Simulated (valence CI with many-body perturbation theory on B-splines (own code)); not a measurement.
## Es⁹¹⁺ in brief

Computed by configuration interaction combined with many-body perturbation theory (CI+MBPT): six valence electrons over a frozen Dirac-Fock core [He], a basis of 9 s, 9 p, 8 d, 6 f, 3 g, 1 h functions for each j, with the one-electron correlation potential Σ1 (screened to all orders), the two-electron term Σ2, the three-electron term Σ3, Breit, model QED; selected single and double excitations, second order for the rest, scaled by the run's own slope (own B-spline code, finite nucleus).

The last digits are not significant, and no measured levels were compared; by estimate large intervals hold to a few tenths of a per cent, small ones and those within an open d or f shell to about a per cent. Among the levels kept, up to 1900 cm⁻¹ of a level comes from second order outside the variational space, and about a tenth of that is noise between levels of different J, which matters for small intervals.

Levels are named by their leading jj configuration (3d3/2^4 stands for four electrons in 3d with j = 3/2), which in mixed levels can hold well under half, so a name can repeat and another be missing.

Rates and lifetimes use the calculated energies. Strong lines usually hold to 10 to 20 %, long lifetimes can be off by a factor of two.

(1) What is the ground level?

(2) What are the static dipole polarisabilities of the lowest levels?

(3) How well does LS coupling describe the low levels?

(4) Where does the other parity begin?

(5) What is the ionisation energy?

(6) Among levels below 22063 eV, which E1 lines absorb most strongly from the ground level?

(7) Name the longest-lived excited levels whose lifetime is computed, and their main decay.

Results:

(1) (2s^2 2p1/2^2 2p3/2^2) J=2, composition 67 % 2s²2p⁴ ³P + 33 % 2s²2p⁴ ¹D, g = 1.271.

(2) (2s^2 2p1/2^2 2p3/2^2) J=2 1.13e-05 (tensor 6.0e-08); (2s^2 2p1/2^2 2p3/2^2) J=0 1.12e-05 bohr³, of which the core gives 4.82e-08.

(3) Among the lowest 20 levels the leading LS term, summed over configurations, holds 60 % on average. For single configurations the figures are 60 % in LS and 100 % in jj coupling. Terms mix most in the J = 2 level at 15426 eV, where the leading one holds 26 %.

(4) At (2s 2p1/2^2 2p3/2^3) J=2, 6365 eV.

(5) 30660 eV; NIST lists 30700 ± 300 eV (theoretical).

(6) to (2s^2 2p1/2^2 2p3/2 3d5/2) J=3 at 0.07026 nm, f = 0.806; to (2s^2 2p1/2^2 2p3/2 3d5/2) J=2 at 0.07034 nm, f = 0.256; to (2s 2p1/2^2 2p3/2^2 3p1/2) J=3 at 0.05713 nm, f = 0.129.

(7) (2s^2 2p1/2^2 2p3/2^2) J=0 at 96 eV lives 4.30 ms, mostly by E2 to (2s^2 2p1/2^2 2p3/2^2) J=2.

Cost: the calculation behind this took 4.7 min of wall time on one thread of Intel Xeon at 2.3 GHz. The host was shared with other jobs.
